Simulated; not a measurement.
Np XC, 4 electrons, occupied as 1s1.75 2s2 3d0.25 (fractional occupations, a model configuration). All-electron calculation, Dirac Kohn-Sham, B86b exchange with PBE correlation, spin-unpolarised, spherical densities, finite nucleus; open shells fill j = l - 1/2 first; Fermi nuclear charge, rms radius 5.7436 fm. Program: a radial shooting solver on a logarithmic mesh with Libxc functionals.

Normalised radial functions P(r) = r R(r) (large component), r in bohr:

r           2s1/2
0.001373   1.4941
0.001676   1.6709
0.002064   1.8599
0.002541   2.0460
0.003129   2.2169
0.003852   2.3552
0.004743   2.4376
0.005839   2.4341
0.00719    2.3094
0.008852   2.0245
0.0109     1.5434
0.01342    0.8425
0.01639   -0.0363
0.02018   -1.1188
0.02484   -2.2717
0.03059   -3.3320
0.03766   -4.0981
0.04637   -4.3829
0.05709   -4.0949
0.07029   -3.3081
0.08654   -2.2642
0.1066    -1.2748
0.1301    -0.5886
0.1602    -0.1997
0.1973    -0.0480
0.2429    -0.0076
0.2991    -0.0007
0.3682    0.0000

2s1/2: eigenvalue -33280 eV, 1 radial node at r = 0.0163 bohr, <r> = 0.0535 bohr, 90 % of the charge inside 0.0844 bohr.

Cost: the calculation behind this took 0.04 s on one thread (processor not recorded).
